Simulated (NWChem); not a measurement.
```csv
,SMILES,formula,geometry optimised at
A,BC(F)(F)F,CH2BF3,PBE0/def2-SVP
B,[F][Sn][I],"SnIF, singlet",PBE0/def2-SVP
C,O[SiH2][SiH2]F,Si2H5OF,B3LYP/6-31G* (spherical d)
D,C=C(I)I,C2H2I2,PBE0/def2-SVP
```

### Question
Rank by dipole moment, lowest first, as NWChem gives it at BLYP/def2-SVP; def2 core potentials past Kr. Flexible species stand in one conformer each, which need not be the lowest.

### Answer
C (0.44 D), D (0.80 D), A (1.35 D), B (2.90 D)
